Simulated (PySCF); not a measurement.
Geometry:
```json
{"atom": "Ge1", "x (Å)": "3.683", "y (Å)": "0.280", "z (Å)": "-0.054"}
{"atom": "O2", "x (Å)": "2.243", "y (Å)": "-0.617", "z (Å)": "0.458"}
{"atom": "Ga3", "x (Å)": "0.494", "y (Å)": "-0.358", "z (Å)": "0.229"}
{"atom": "C4", "x (Å)": "-0.537", "y (Å)": "1.046", "z (Å)": "-0.717"}
{"atom": "C5", "x (Å)": "-1.926", "y (Å)": "0.388", "z (Å)": "-0.709"}
{"atom": "C6", "x (Å)": "-2.180", "y (Å)": "-0.401", "z (Å)": "0.592"}
{"atom": "C7", "x (Å)": "-1.050", "y (Å)": "-1.401", "z (Å)": "0.883"}
{"atom": "H8", "x (Å)": "4.661", "y (Å)": "0.305", "z (Å)": "1.134"}
{"atom": "H9", "x (Å)": "3.292", "y (Å)": "1.721", "z (Å)": "-0.456"}
{"atom": "H10", "x (Å)": "4.317", "y (Å)": "-0.445", "z (Å)": "-1.258"}
{"atom": "H11", "x (Å)": "-0.532", "y (Å)": "1.972", "z (Å)": "-0.115"}
{"atom": "H12", "x (Å)": "-0.189", "y (Å)": "1.317", "z (Å)": "-1.724"}
{"atom": "H13", "x (Å)": "-2.731", "y (Å)": "1.127", "z (Å)": "-0.858"}
{"atom": "H14", "x (Å)": "-1.998", "y (Å)": "-0.315", "z (Å)": "-1.559"}
{"atom": "H15", "x (Å)": "-2.249", "y (Å)": "0.320", "z (Å)": "1.427"}
{"atom": "H16", "x (Å)": "-3.163", "y (Å)": "-0.898", "z (Å)": "0.539"}
{"atom": "H17", "x (Å)": "-1.006", "y (Å)": "-1.720", "z (Å)": "1.934"}
{"atom": "H18", "x (Å)": "-1.160", "y (Å)": "-2.315", "z (Å)": "0.272"}
```

Geometry: PBE0-D3(BJ)/def2-SVP; GIAO shifts from PySCF, gas phase, non-relativistic, averaged over equivalent atoms.

At PBE/pcSseg-1 (222 basis functions, 65 s wall time on 1 thread of an Arm Neoverse V1, shared host):
| atoms | δ (ppm) |
| --- | --- |
| Ge1 | -74.5 |
| O2 | 108.9 |
| Ga3 | 572.0 |
| C5/C6 | 30.0 |
| C4/C7 | 10.3 |
| H8/H9/H10 | 5.51 |
| H13/H14/H15/H16 | 1.69 |
| H11/H12/H17/H18 | 0.37 |

Chemical shifts δ = σref − σ; ⁷³Ge (σref 1260.97) against GeMe4; ¹⁷O (σref 334.63) against H2O; GaH4- for ⁷¹Ga (σref 1663.69); TMS for ¹³C (σref 180.03), ¹H (σref 31.20), all at this level.

Question: What do these become at PBE0/pcSseg-1?

Answer: 
```csv
atoms,δ at PBE0/pcSseg-1,change
Ge1,-70.9,+3.6
O2,75.9,-33.0
Ga3,538.5,-33.5
C5/C6,28.3,-1.7
C4/C7,7.5,-2.8
H8/H9/H10,5.27,-0.24
H13/H14/H15/H16,1.59,-0.10
H11/H12/H17/H18,0.25,-0.12
```

References, each an isolated molecule treated in the same way: ⁷³Ge (1330.28 ppm) vs GeMe4; ¹⁷O (334.56 ppm) vs H2O; ⁷¹Ga (1710.18 ppm) vs GaH4-; TMS for ¹³C (184.41 ppm) and ¹H (31.27 ppm).

The largest change is at Ga3 (Ga bonded to 2 C, O, in a 5-membered ring). Cost: 222 basis functions, 65 s wall time on 1 thread of an Arm Neoverse V1, shared host.

Relativistic effects, spin–orbit coupling among them, are left out; they matter for Ga, Ge and for the light atoms bonded to it. Experimental scales use liquid or dissolved standards, which lie at an offset from isolated H2O (liquid H2O: subtract about 36 ppm).
